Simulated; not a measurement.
Results of a calculation; reference values are marked as such.
Fractional charge and spin in the 6d shell of dubnium: the spin-up occupation runs from 0 to 1 and the spin-down occupation from 0 to 1; the fullest corner is Db+, [Rn] 5f14 7s2 6d(up 1, down 1). Code: a radial shooting solver on a logarithmic mesh with Libxc functionals. Model: scalar-relativistic Kohn-Sham, BLYP, spin-polarised, spherical densities, finite nucleus; Fermi nuclear charge, rms radius of each element as measured or else 0.836 A^(1/3) + 0.57 fm. Energy (eV) minus the two flat planes that join the four corners (they meet along the diagonal where the two added fractions sum to one electron); zero is where a piecewise linear energy would lie.

\begin{tabular}{lrrrrr}
down \ up & 0 & 0.25 & 0.5 & 0.75 & 1 \\ \hline
0 & 0.000 & -0.946 & -1.252 & -0.933 & 0.000 \\
0.25 & -0.946 & -1.214 & -0.859 & 0.107 & -0.844 \\
0.5 & -1.252 & -0.859 & 0.143 & -0.774 & -1.114 \\
0.75 & -0.933 & 0.107 & -0.774 & -1.080 & -0.826 \\
1 & 0.000 & -0.844 & -1.114 & -0.826 & 0.000 \\
\end{tabular}

Corners above the fullest one (they belong to Db2+ and the next ion): (up 1, down 0) 14.891 eV, (up 0, down 1) 14.891 eV, (up 0, down 0) 39.835 eV. With half an added electron in each spin the energy lies 0.143 eV from the planes, and with half an added electron in spin up alone -1.252 eV. The planes are only a guide here: the flat-plane condition holds for ground states with one frontier orbital, while this shell is degenerate and averaged over m.

Cost: 15 timed runs behind this needed 0.35 to 0.38 s of wall time each (median 0.36 s), on one thread (processor not recorded).
